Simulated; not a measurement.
Single points on trans-Ni(CN)2(AsMe3)2 (C8H18As2N2Ni).

```yaml
crystal:
  periodic: [false, false, false]
  atoms:
    - {symbol: Ni, position_ang: [-0.002614, -0.000392, -0.011357]}
    - {symbol: C, position_ang: [1.835573, -0.125693, -0.051886]}
    - {symbol: N, position_ang: [3.012548, -0.241656, -0.065295]}
    - {symbol: As, position_ang: [0.040239, 2.262185, -0.014623]}
    - {symbol: C, position_ang: [-1.031937, 3.075619, -1.429442]}
    - {symbol: C, position_ang: [-0.736629, 3.035436, 1.601747]}
    - {symbol: C, position_ang: [1.770521, 3.151802, -0.172061]}
    - {symbol: H, position_ang: [-1.037094, 4.178064, -1.325120]}
    - {symbol: H, position_ang: [-2.057256, 2.668550, -1.342240]}
    - {symbol: H, position_ang: [-0.610269, 2.793690, -2.412919]}
    - {symbol: H, position_ang: [-1.764131, 2.636377, 1.699694]}
    - {symbol: H, position_ang: [-0.137833, 2.723919, 2.478521]}
    - {symbol: H, position_ang: [-0.754088, 4.140525, 1.531706]}
    - {symbol: H, position_ang: [2.424135, 2.795860, 0.646098]}
    - {symbol: H, position_ang: [2.234535, 2.850972, -1.130076]}
    - {symbol: H, position_ang: [1.650779, 4.251761, -0.128418]}
    - {symbol: C, position_ang: [-1.840353, 0.125392, 0.048319]}
    - {symbol: N, position_ang: [-3.015976, 0.246218, 0.094886]}
    - {symbol: As, position_ang: [-0.042627, -2.262708, -0.002713]}
    - {symbol: C, position_ang: [0.912747, -3.049779, 1.507608]}
    - {symbol: C, position_ang: [-1.778177, -3.155520, 0.025979]}
    - {symbol: C, position_ang: [0.865641, -3.058517, -1.537441]}
    - {symbol: H, position_ang: [0.927967, -4.153793, 1.422327]}
    - {symbol: H, position_ang: [0.413173, -2.752716, 2.449199]}
    - {symbol: H, position_ang: [1.941968, -2.643340, 1.495806]}
    - {symbol: H, position_ang: [-2.331339, -2.819889, 0.923052]}
    - {symbol: H, position_ang: [-2.352425, -2.835969, -0.863724]}
    - {symbol: H, position_ang: [-1.652700, -4.255678, 0.033685]}
    - {symbol: H, position_ang: [0.339211, -2.763922, -2.465074]}
    - {symbol: H, position_ang: [1.895689, -2.654557, -1.557944]}
    - {symbol: H, position_ang: [0.880703, -4.162239, -1.448285]}
basis:
  gaussian: {orbitals: def2-TZVP, initial_orbitals: start.molden}
hamiltonian: {xc: pbe, dispersion: d4}
scf: {omitted_lower_state_checks: [starts]}
output: {forces: true, orbitals: {seedname: orbitals}}
```

The file start.molden holds the orbitals of an earlier run on this structure, at another level or in another basis.

```sh
$ dft run in.yaml --threads 4 --pin off --events-out ev --progress --plain --max-ram 9574MiB
```

Output, abridged:

```
Functional definition: PBE
3735 factors; their error is unknown
mean field evaluation 1: about -174263.0269 eV, gradient 1.9e1 eV
mean field evaluation 2: about -174263.5051 eV, gradient 7.5e-1 eV
mean field evaluation 4: about -174263.4300 eV, gradient 6.3e-1 eV
mean field evaluation 8: about -174263.4306 eV, gradient 2.2e-5 eV
mean field -174263.43059239 eV, -6404.0629542745 hartree, gradient 2.2e-5 eV, S^2 0.000000; 0 other end points of the search recorded, 0 dependent functions left out
reference -174263.43066402 eV, -6404.0629569071 hartree; 87, 87 occupied and 472, 472 virtual orbitals, 3735 factors
Total energy: -174264.56100743 eV, -6404.1044962610 hartree
Atom 0 at    -0.002614    -0.000392    -0.011357 Å, force    -0.002004    -0.002783    -0.012964 eV/Å
Atom 1 at     1.835573    -0.125693    -0.051886 Å, force     0.862250    -0.075457     0.000497 eV/Å
Atom 2 at     3.012548    -0.241656    -0.065295 Å, force    -0.830654     0.080888     0.002719 eV/Å
Atom 3 at     0.040239     2.262185    -0.014623 Å, force     0.031475     0.201405    -0.001362 eV/Å
Atom 4 at    -1.031937     3.075619    -1.429442 Å, force    -0.189596     0.078106    -0.238582 eV/Å
Atom 5 at    -0.736629     3.035436     1.601747 Å, force    -0.144132     0.075300     0.271907 eV/Å
Atom 6 at     1.770521     3.151802    -0.172061 Å, force     0.302605     0.098958    -0.026467 eV/Å
Atom 7 at    -1.037094     4.178064    -1.325120 Å, force     0.010954    -0.306926    -0.016747 eV/Å
Atom 8 at    -2.057256     2.668550    -1.342240 Å, force     0.286123     0.133228    -0.029162 eV/Å
Atom 9 at    -0.610269     2.793690    -2.412919 Å, force    -0.111331     0.082900     0.278874 eV/Å
Atom 10 at    -1.764131     2.636377     1.699694 Å, force     0.287289     0.126658    -0.021926 eV/Å
Atom 11 at    -0.137833     2.723919     2.478521 Å, force    -0.163012     0.090504    -0.250677 eV/Å
Atom 12 at    -0.754088     4.140525     1.531706 Å, force     0.012379    -0.307752     0.005719 eV/Å
Atom 13 at     2.424135     2.795860     0.646098 Å, force    -0.187594     0.113318    -0.222406 eV/Å
Atom 14 at     2.234535     2.850972    -1.130076 Å, force    -0.134455     0.095248     0.260945 eV/Å
Atom 15 at     1.650779     4.251761    -0.128418 Å, force     0.016265    -0.307791    -0.010213 eV/Å
Atom 16 at    -1.840353     0.125392     0.048319 Å, force    -0.857632     0.088517     0.044170 eV/Å
Atom 17 at    -3.015976     0.246218     0.094886 Å, force     0.828331    -0.090314    -0.035702 eV/Å
Atom 18 at    -0.042627    -2.262708    -0.002713 Å, force    -0.031673    -0.202415    -0.000544 eV/Å
Atom 19 at     0.912747    -3.049779     1.507608 Å, force     0.171173    -0.074090     0.254124 eV/Å
Atom 20 at    -1.778177    -3.155520     0.025979 Å, force    -0.303291    -0.099442     0.005872 eV/Å
Atom 21 at     0.865641    -3.058517    -1.537441 Å, force     0.164437    -0.078955    -0.257443 eV/Å
Atom 22 at     0.927967    -4.153793     1.422327 Å, force    -0.012799     0.307444     0.010752 eV/Å
Atom 23 at     0.413173    -2.752716     2.449199 Å, force     0.134291    -0.086640    -0.268044 eV/Å
Atom 24 at     1.941968    -2.643340     1.495806 Å, force    -0.287095    -0.131258     0.008815 eV/Å
Atom 25 at    -2.331339    -2.819889     0.923052 Å, force     0.159600    -0.106239    -0.244313 eV/Å
Atom 26 at    -2.352425    -2.835969    -0.863724 Å, force     0.164864    -0.101270     0.241878 eV/Å
Atom 27 at    -1.652700    -4.255678     0.033685 Å, force    -0.017694     0.307758    -0.002492 eV/Å
Atom 28 at     0.339211    -2.763922    -2.465074 Å, force     0.141675    -0.086023     0.264256 eV/Å
Atom 29 at     1.895689    -2.654557    -1.557944 Å, force    -0.287909    -0.130087     0.000258 eV/Å
Atom 30 at     0.880703    -4.162239    -1.448285 Å, force    -0.012836     0.307209    -0.011743 eV/Å
Dipole moment:     0.001517    -0.002320    -0.010876 e Å
Checks for a lower state left out: starts
```

It took 29 s on 4 threads of Arm Neoverse V1 on a shared host, peak host memory 2.1 GiB.

As the first input, with `hamiltonian: {xc: r2scan, dispersion: d4}` (abridged; 52 s):

```
Functional definition: r2SCAN
mean field -174295.74544688 eV, -6405.2505032732 hartree, gradient 6.2e-5 eV, S^2 0.000000
Total energy: -174296.06406625 eV, -6405.2622123191 hartree
Atom 0 force    -0.001737    -0.003053    -0.011189 eV/Å
Atom 1 force     1.664388    -0.151672    -0.007681 eV/Å
Atom 2 force    -1.761951     0.172679     0.012857 eV/Å
Atom 3 force     0.025803     0.374382     0.001419 eV/Å
Atom 4 force    -0.201168     0.066808    -0.242659 eV/Å
Atom 5 force    -0.153393     0.066038     0.278075 eV/Å
Atom 6 force     0.315247     0.082414    -0.027423 eV/Å
Atom 7 force     0.017034    -0.533903    -0.032300 eV/Å
Atom 8 force     0.496915     0.223246    -0.046703 eV/Å
Atom 9 force    -0.197393     0.142203     0.481292 eV/Å
Atom 10 force     0.496953     0.212425    -0.042425 eV/Å
Atom 11 force    -0.285749     0.156005    -0.431223 eV/Å
Atom 12 force     0.019279    -0.535568     0.013296 eV/Å
Atom 13 force    -0.323320     0.188268    -0.388811 eV/Å
Atom 14 force    -0.230446     0.156903     0.456328 eV/Å
Atom 15 force     0.034227    -0.533323    -0.018813 eV/Å
Atom 16 force    -1.658744     0.168619     0.076704 eV/Å
Atom 17 force     1.758504    -0.186518    -0.072168 eV/Å
Atom 18 force    -0.024072    -0.374059    -0.000032 eV/Å
Atom 19 force     0.181187    -0.064481     0.259136 eV/Å
Atom 20 force    -0.316123    -0.083354     0.006051 eV/Å
Atom 21 force     0.174431    -0.068961    -0.262775 eV/Å
Atom 22 force    -0.020169     0.534883     0.021921 eV/Å
Atom 23 force     0.236338    -0.149166    -0.461956 eV/Å
Atom 24 force    -0.497749    -0.219446     0.010696 eV/Å
Atom 25 force     0.274459    -0.176022    -0.427275 eV/Å
Atom 26 force     0.283714    -0.167290     0.423292 eV/Å
Atom 27 force    -0.036917     0.533399    -0.004274 eV/Å
Atom 28 force     0.249326    -0.148023     0.455226 eV/Å
Atom 29 force    -0.498777    -0.218021     0.005018 eV/Å
Atom 30 force    -0.020094     0.534587    -0.023604 eV/Å
Dipole moment:     0.001607    -0.002317    -0.011043 e Å
Checks for a lower state left out: starts
```

The first input with `hamiltonian: {xc: pbe0, dispersion: d4}`, `output: {orbitals: {seedname: orbitals}}` (abridged; 72 s):

```
Functional definition: PBE0
the host lacks memory for fits, so the integrals are decomposed
mean field -174267.17425635 eV, -6404.2005313875 hartree, gradient 5.2e-5 eV, S^2 0.000000
Total energy: -174268.16468484 eV, -6404.2369289632 hartree
Checks for a lower state left out: starts
```

As the first input, with `gaussian: {orbitals: def2-SVP, initial_orbitals: start.molden}`, `correlation: {method: mp2}`, `output: {orbitals: {seedname: orbitals}}` and without the key `hamiltonian` (abridged; 47 s):

```
Functional definition: HF
mean field -174056.25526480 eV, -6396.4494014141 hartree, gradient 2.4e-6 eV, S^2 0.000000; unrestricted orbitals would lower it
33 core orbitals not correlated: weight in the atoms' cores, before any rotation towards them, 1.000 or more for the frozen orbitals, at most 0.000 for the correlated occupied ones
second order -65.52217011 eV of doubles, -0.00000000 eV of singles
Total energy: -174121.77743490 eV, -6398.8572967530 hartree
Checks for a lower state left out: starts
```

Geometry: PBE-D4/def2-SVP.

Correlated methods freeze 33 core orbitals; core or outer-core shells of Ni, As are correlated, in sets that lack core-valence functions. The restricted singlet is unstable towards broken spin symmetry in Hartree–Fock (as tested in another run); at PBE-D4/def2-TZVP, r2SCAN-D4/def2-TZVP, PBE0-D4/def2-TZVP this wasn't settled. At MP2/def2-SVP the restricted singlet (for correlated methods, its reference) is unstable: a solution with broken spin symmetry lies lower.
